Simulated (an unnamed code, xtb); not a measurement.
One start relaxed at several levels (xtb for GFN2-xTB, else the unnamed code in def2-TZVP; correlated levels with the program's default frozen cores; the unnamed code runs restricted): boric acid (intended: SMILES OB(O)O), torsions set: O1-B2-O3-H6 = 180 deg, O1-B2-O4-H7 = -60 deg.

```xyz
7

O      0.7676    -1.0708     0.4464
B      0.0089    -0.0878    -0.0826
O     -1.2359     0.1323     0.4522
O      0.5309     0.6235    -1.1148
H      0.3440    -1.5263     1.1730
H     -1.7597     0.8323     0.0657
H      1.3443     1.0966    -0.9401
```
Charge 0, spin multiplicity 1.

MP2 started from a stationary point reached with PBE0-D3(BJ)/def2-TZVP. Bonds are judged by distance (1.2 times the sum of covalent radii, 1.32 for bridging hydrogen, 1.5 where pieces are held stiffly; atoms across a flat four-ring of two O, N, S or halogen bridges, and doubly bridged s-block atoms, are not joined).

```
level     first stationary point  lowering from it (kcal/mol)  final structure  point group  B–O bonds (Å)  O–H bonds (Å)  lowest mode (cm⁻¹)  rough cost (core-s, shared machine)
--------  ----------------------  ---------------------------  ---------------  -----------  -------------  -------------  ------------------  -----------------------------------
GFN2-xTB                 minimum                          0.0       same bonds          C3h          1.360          0.956                 385                                    -
PBE                      minimum                          0.0       same bonds          C3h          1.379          0.971                 412                                   90
PBE0                     minimum                          0.0       same bonds          C3h          1.366          0.960                 428                                  100
MP2                      minimum                          0.0       same bonds          C3h          1.373          0.964                 430       300 (from a pre-relaxed start)
```
